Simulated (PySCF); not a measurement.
**A survey of 15N NMR shifts**

How the numbers were obtained: NMR shieldings at PBE0/pcSseg-1/GIAO, GFN2-xTB structure, in PySCF 2.14 (single conformer, one averaged value for each set of equivalent atoms, non-relativistic Hamiltonian, no solvent model).

Shieldings were converted by a linear fit to measured shifts: 15N: δ = -148.07 − 0.921σ (rms 6.3 ppm, 71 shifts vs CH3NO2, solution or neat liquid). Occasional misses reach two or three times the rms, and more in compound classes unlike the fitted ones.

Give the 15N shifts of `C=C(/C=N\C)SC`, `Cc1cn([SiH3])nn1`, `C=CC[Si]1(C#N)[SiH2]C[SiH2]1`, `Cc1ncn([SiH3])n1`, `Cn1cnnc1[SiH3]`.

Answers


```tsv
compound	environment	δ (ppm)
C=C(/C=N\C)SC	imine nitrogen	-30.9
[CH3:1][c:2]1[cH:3][n:4]([SiH3:5])[n:6][n:7]1	N6: pyridine-type nitrogen of an azole	-10.1
[CH3:1][c:2]1[cH:3][n:4]([SiH3:5])[n:6][n:7]1	N7: pyridine-type nitrogen of an azole	-26.4
[CH3:1][c:2]1[cH:3][n:4]([SiH3:5])[n:6][n:7]1	N4: pyrrole-type ring nitrogen	-158.0
C=CC[Si]1(C#N)[SiH2]C[SiH2]1	nitrile nitrogen	-50.1
[CH3:1][c:2]1[n:3][cH:4][n:5]([SiH3:6])[n:7]1	N7: pyridine-type nitrogen of an azole	-88.9
[CH3:1][c:2]1[n:3][cH:4][n:5]([SiH3:6])[n:7]1	N3: pyridine-type nitrogen of an azole	-121.2
[CH3:1][c:2]1[n:3][cH:4][n:5]([SiH3:6])[n:7]1	N5: pyrrole-type ring nitrogen	-189.8
[CH3:1][n:2]1[cH:3][n:4][n:5][c:6]1[SiH3:7]	N5: pyridine-type nitrogen of an azole	-29.3
[CH3:1][n:2]1[cH:3][n:4][n:5][c:6]1[SiH3:7]	N4: pyridine-type nitrogen of an azole	-49.4
[CH3:1][n:2]1[cH:3][n:4][n:5][c:6]1[SiH3:7]	N2: pyrrole-type ring nitrogen	-211.7
```

Timing: 5 timed runs behind this (PBE0/pcSseg-1 NMR shielding; inputs of 14 to 20 atoms) needed 15 to 60 s of wall time each (median 56 s), on one thread of AMD EPYC or Arm Neoverse V2 (where recorded). Some hosts were shared with other jobs.
